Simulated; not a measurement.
Program: an electronic-structure code. Geometries: PBE0-D4/def2-TZVP. ΔE: electronic, gas phase. CCSD(T)/CBS is the MP2 limit (def2-TZVPP, def2-QZVPP) plus CCSD(T) − MP2 in def2-TZVPP, frozen cores. Functionals use def2-TZVPP. HSE06 is defined as in plane-wave codes. Scalar relativity is left out up to krypton.

Reaction (redistribution): `[BH2][Zn][F]` + `C[B-]1(F)OC(C(F)(F)F)=CC(C(F)(F)F)=[O+]1` → `[F][Zn-]1[O]C(C(F)(F)F)=CC(C(F)(F)F)=[O+]1` + `BB(C)F`

```tsv
level	ΔE (kJ/mol)
r2SCAN-D4	55.9
HSE06-D4	54.4
BHLYP-D4	35.1
PBE	61.6
PBE0	52.2
CCSD(T)/def2-SVP	27.3
SCS-MP2/def2-QZVPP	37.8
MP2/CBS(def2)	47.2
```

(1) What does CCSD(T)/CBS give? (An estimate is asked.)

Largest T1 diagnostic among the species: 0.016.

## Answers

(1) The program gave: +38.2 kJ/mol. The listed levels differ from it by 17.7, 16.2, -3.1, 23.4, 14.0, -10.9, -0.4, 9.0 kJ/mol.

From PBE to PBE0 (25 % exact exchange), in def2-TZVPP and without D4, ΔE moves by −9.3 kJ/mol. In def2-TZVPP, CCSD(T) changes the Hartree–Fock value by +48.6 kJ/mol (the triples alone add +6.5 kJ/mol) and MP2 changes it by +57.6 kJ/mol.

CCSD(T)/CBS has its own doubt, a few kJ/mol, so smaller differences from it don't rank the levels.

Wall times of runs on species here: CCSD(T)/def2-TZVPP single point (2 runs), 40 s to 1.9 min each. They ran on 2 to 11 threads of AMD EPYC 7B13 or AMD EPYC 7R13, plus one NVIDIA H100 GPU for one of the runs. Shared hosts; development build.
